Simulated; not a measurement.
Values are calculated unless marked as measured or tabulated.
The berkelium ion Bk68+, 29 electrons, occupied as [Ar] 3d10 4s1.

Level of theory: scalar-relativistic Kohn-Sham, PBEsol, spin-polarised, spherical densities, finite nucleus; open shells are filled with parallel spins first (spin-orbit coupling, left out, can overturn this in heavy ions); Fermi nuclear charge, rms radius 5.82 fm (estimated from 0.836 A^(1/3) + 0.57 fm) (a radial shooting solver on a logarithmic mesh with Libxc functionals).

Energy parts (eV):
| part | energy |
|---|---|
| total | -755818.32 |
| kinetic | 929211.76 |
| electron-nucleus | -1785048.32 |
| Hartree | 109163.42 |
| exchange-correlation | -9145.19 |

Orbitals (lengths in bohr, moments of r in powers of bohr):
\begin{tabular}{lrrr}
orbital & occ. & eigenvalue (eV) & <r> \\ \hline
1s up & 1 & -136567.2 & 0.01260 \\
1s down & 1 & -136564.9 & 0.01260 \\
2s up & 1 & -29655.47 & 0.05274 \\
2s down & 1 & -29654.10 & 0.05274 \\
2p up & 3 & -24999.50 & 0.04984 \\
2p down & 3 & -24998.21 & 0.04984 \\
3s up & 1 & -10684.89 & 0.1340 \\
3s down & 1 & -10682.69 & 0.1340 \\
3p up & 3 & -9388.367 & 0.1383 \\
3p down & 3 & -9385.901 & 0.1382 \\
3d up & 5 & -8405.137 & 0.1253 \\
3d down & 5 & -8402.993 & 0.1252 \\
4s up & 1 & -5350.923 & 0.2626 \\
4s down & 0 & -5339.116 & 0.2625 \\
\end{tabular}

The highest occupied level is 4s up at -5350.9 eV. Spin moment in Bohr magnetons: 1. The density falls to 0.001 e/bohr^3 at r = 0.63 bohr.

The calculation behind this took 0.16 s of wall time on one thread (processor not recorded).
